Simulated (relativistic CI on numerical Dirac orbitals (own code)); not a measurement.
## Inner-shell lines of Hs LXXIV

Calculated at this level of theory: Dirac-Coulomb-Breit CI, separate exchange-only KLI orbitals for each configuration, a model potential for QED, unscaled Slater integrals (own radial code, finite nucleus).

CI space (outside the closed core 1s2 2s2 3s2 3p6 3d10): 2p⁶4s²4p⁵, 2p⁵4s²4p⁵4d, 2p⁵4s²4p⁵5s, 2p⁵4s²4p⁵5d, 2p⁵4s4p⁶4d, 2p⁵4s4p⁶5d, 2p⁵4s4p⁶5s. Levels of other configurations are missing.

The table holds the strongest lines. The upper levels have an inner-shell vacancy. Auger decay, open to those above the ionisation limit, is not computed, and radiative decays to configurations outside the model are missing too. Absolute energies can be off by a few tenths of a per cent, so close lines can change order. LS names give the leading component, which can be well under half, for lower levels too. Brackets number the levels in order of energy.

| λ (Å) | Upper | Lower | A (s⁻¹) | gA (s⁻¹) |
| --- | --- | --- | --- | --- |
| 0.505228 | 2p⁵4s²4p⁵4d ²P1/2 [23] | 2p⁶4s²4p⁵ ²P°3/2 [1] | 1.12e+15 | 2.25e+15 |
| 0.505158 | 2p⁵4s²4p⁵4d ²D5/2 [24] | 2p⁶4s²4p⁵ ²P°3/2 [1] | 2.99e+15 | 1.80e+16 |
| 0.505008 | 2p⁵4s²4p⁵4d ²P3/2 [25] | 2p⁶4s²4p⁵ ²P°3/2 [1] | 2.97e+15 | 1.19e+16 |
| 0.504948 | 2p⁵4s²4p⁵4d ²P1/2 [43] | 2p⁶4s²4p⁵ ²P°1/2 [2] | 3.23e+15 | 6.47e+15 |
| 0.504852 | 2p⁵4s²4p⁵4d ²D3/2 [44] | 2p⁶4s²4p⁵ ²P°1/2 [2] | 3.18e+15 | 1.27e+16 |
| 0.504581 | 2p⁵4s²4p⁵4d ²S1/2 [29] | 2p⁶4s²4p⁵ ²P°3/2 [1] | 1.96e+15 | 3.92e+15 |
| 0.466006 | 2p⁵4s²4p⁵5d ²D5/2 [84] | 2p⁶4s²4p⁵ ²P°3/2 [1] | 3.67e+14 | 2.20e+15 |
| 0.465739 | 2p⁵4s²4p⁵5d ²D5/2 [91] | 2p⁶4s²4p⁵ ²P°3/2 [1] | 8.79e+14 | 5.28e+15 |
| 0.465727 | 2p⁵4s²4p⁵5d ²P3/2 [92] | 2p⁶4s²4p⁵ ²P°3/2 [1] | 9.44e+14 | 3.78e+15 |
| 0.465575 | 2p⁵4s²4p⁵5d ²P1/2 [115] | 2p⁶4s²4p⁵ ²P°1/2 [2] | 1.47e+15 | 2.94e+15 |
| 0.465555 | 2p⁵4s²4p⁵5d ²D3/2 [116] | 2p⁶4s²4p⁵ ²P°1/2 [2] | 1.45e+15 | 5.82e+15 |
| 0.374164 | 2p⁵4s²4p⁵4d ⁴P1/2 [136] | 2p⁶4s²4p⁵ ²P°3/2 [1] | 2.08e+15 | 4.16e+15 |
| 0.374111 | 2p⁵4s²4p⁵4d ²D5/2 [137] | 2p⁶4s²4p⁵ ²P°3/2 [1] | 2.51e+15 | 1.50e+16 |
| 0.374096 | 2p⁵4s²4p⁵4d ²P3/2 [138] | 2p⁶4s²4p⁵ ²P°3/2 [1] | 2.39e+15 | 9.57e+15 |
| 0.374022 | 2p⁵4s²4p⁵4d ²D3/2 [148] | 2p⁶4s²4p⁵ ²P°1/2 [2] | 2.42e+15 | 9.69e+15 |
| 0.37379 | 2p⁵4s²4p⁵4d ²P1/2 [149] | 2p⁶4s²4p⁵ ²P°1/2 [2] | 2.53e+15 | 5.05e+15 |
| 0.351307 | 2p⁵4s²4p⁵5d ²D5/2 [172] | 2p⁶4s²4p⁵ ²P°3/2 [1] | 9.18e+14 | 5.51e+15 |
| 0.351286 | 2p⁵4s²4p⁵5d ²P3/2 [173] | 2p⁶4s²4p⁵ ²P°3/2 [1] | 1.06e+15 | 4.24e+15 |
| 0.351259 | 2p⁵4s²4p⁵5d ²D3/2 [189] | 2p⁶4s²4p⁵ ²P°1/2 [2] | 7.43e+14 | 2.97e+15 |
| 0.351232 | 2p⁵4s²4p⁵5d ²P1/2 [190] | 2p⁶4s²4p⁵ ²P°1/2 [2] | 1.19e+15 | 2.39e+15 |

Time and hardware: the calculation behind this needed 0.91 s (wall time) on one thread (processor not recorded).
